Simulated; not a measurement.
Reactions of CH$_{4}$AlClO$_{2}$ (`C[O][Al]([OH])[Cl]`).

Gas-phase electronic energies from the program, PBE0-D4/def2-TZVP geometries. CBS: MP2 limit from def2 TZ/QZ plus the TZ coupled-cluster correction, frozen cores. This one scheme is used for every species. DFT in def2-TZVPP. B3LYP here is the variant with VWN-RPA as its local correlation; programs differ in this. Each species was taken in one conformer, which may not be the lowest.

```csv
reaction,r2SCAN-D4 (eV),B2PLYP (eV),B3LYP-D4 (eV),MP2/CBS(def2) (eV),CCSD(T)/CBS(def2) (eV)
`C[O][Al]([OH])[Cl]` + `C1NCS1` → `CN1CSC1` + `[OH][Al]([OH])[Cl]`,-0.50,-0.47,-0.45,-0.59,-0.52
`C[O][Al]([OH])[Cl]` + NH₃ → CH₃NH₂ + `[OH][Al]([OH])[Cl]`,-0.16,-0.17,-0.13,-0.20,-0.18
`C[O][Al]([OH])[Cl]` + CH₄ → `C[O][Al]([CH3])[OH]` + HCl,1.73,1.72,1.70,1.75,1.69
`C[O][Al]([OH])[Cl]` + `CCB(O)S` → `C[O][Al]([OH])[OH]` + `CCB(S)Cl`,0.67,0.64,0.65,0.59,0.63
```

Largest T1 diagnostic: 0.012, for `C[O][Al]([OH])[OH]`.

Wall times of runs on species here: PBE0-D4/def2-TZVP vibrational analysis (11 runs), 1.5 s to 3 min each. They ran on 2 to 4 threads of various AMD EPYC, Arm Neoverse and Intel Xeon processors (where recorded). Some shared hosts; development build.
